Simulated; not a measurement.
The numbers below are computed, except where a source is named.
Pu XXXII, 63 electrons, occupied as [Kr] 4d10 4f14 5s2 5p1. Code: a radial shooting solver on a logarithmic mesh with Libxc functionals. Model: scalar-relativistic Kohn-Sham, PBEsol, spin-polarised, spherical densities, finite nucleus; open shells are filled with parallel spins first (spin-orbit coupling, left out, can overturn this in heavy ions); Fermi nuclear charge, rms radius 5.8948 fm.

Normalised radial functions P(r) = r R(r), r in bohr:

```
   r/bohr * 4d up, o 5p down (the largest magnitude, 1.86, reaches the edge; | marks zero, & curves that meet)
 0.001511                             &
 0.001967                             &
 0.002562                             &
 0.003309                             *o
 0.004309                             *o
 0.005566                             *o
 0.007247                             * o
 0.009437                             *  o
  0.01219                             |*  o
  0.01587                             |*   o
   0.0205                             | *   o
   0.0267                             |   *  o
  0.03477                             |     *o
  0.04491                             |   o     *
  0.05848                             o             *
  0.07554                       o     |                *
  0.09836                   o         |               *
   0.1281                     o       |         *
   0.1654                           * o
   0.2154            *                |          o
   0.2783  *                          |             o
   0.3624  *                          |  o
   0.4718           *    o            |
   0.6095       o             *       |
   0.7936           o               * |
    1.025                     o       *
    1.335                           o *
    1.738                             &
```

4d up: eigenvalue -1645.6 eV, 1 radial node at r = 0.159 bohr, <r> = 0.340 bohr, 90 % of the charge inside 0.500 bohr. 5p down (empty): eigenvalue -986.21 eV, 3 radial nodes at r = 0.0579, 0.165, 0.383 bohr, <r> = 0.639 bohr, 90 % of the charge inside 0.893 bohr.

The run behind this needed 0.23 s of wall time on one thread (processor not recorded).
